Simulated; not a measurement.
Nb+, 40 electrons, occupied as [Ar] 3d10 4s2 4p5 4d4 5s1 (not the ground configuration). Method: scalar-relativistic Kohn-Sham, LDA (Slater exchange, Perdew-Wang correlation), spin-polarised, spherical densities, finite nucleus; open shells are filled with parallel spins first (spin-orbit coupling, left out, can overturn this in heavy ions); Fermi nuclear charge, rms radius 4.324 fm; computed with a radial shooting solver on a logarithmic mesh with Libxc functionals.

Unscreened Slater integrals over Kohn-Sham orbitals (cm^-1). They are taken over the spin-up orbitals.

\begin{tabular}{lr}
integral & value \\ \hline
F0(5s,5s) & 63239 \\
F0(5s,4d) & 74677 \\
G2(5s,4d) & 17157 \\
F0(5s,4p) & 79067 \\
G1(5s,4p) & 5893.1 \\
F0(5s,4s) & 80006 \\
G0(5s,4s) & 3757.7 \\
F0(4d,4d) & 107520 \\
F2(4d,4d) & 53248 \\
F4(4d,4d) & 34510 \\
F0(4d,4p) & 124920 \\
F2(4d,4p) & 59287 \\
G1(4d,4p) & 72675 \\
G3(4d,4p) & 44051 \\
F0(4d,4s) & 129050 \\
G2(4d,4s) & 50857 \\
F0(4p,4p) & 154090 \\
F2(4p,4p) & 80861 \\
F0(4p,4s) & 162110 \\
G1(4p,4s) & 109580 \\
F0(4s,4s) & 171690 \\
\end{tabular}

Derived for the open shells (J is the average intra-shell exchange parameter used in DFT+U). 4p: J = F2/5 = 16170 cm^-1. 4d: Racah B = F2/49 - 5 F4/441 = 695.4 cm^-1, C = 35 F4/441 = 2739 cm^-1, C/B = 3.94, F4/F2 = 0.648, J = (F2 + F4)/14 = 6268 cm^-1.

Cost: the calculation behind this took 0.25 s of wall time on one thread (processor not recorded).
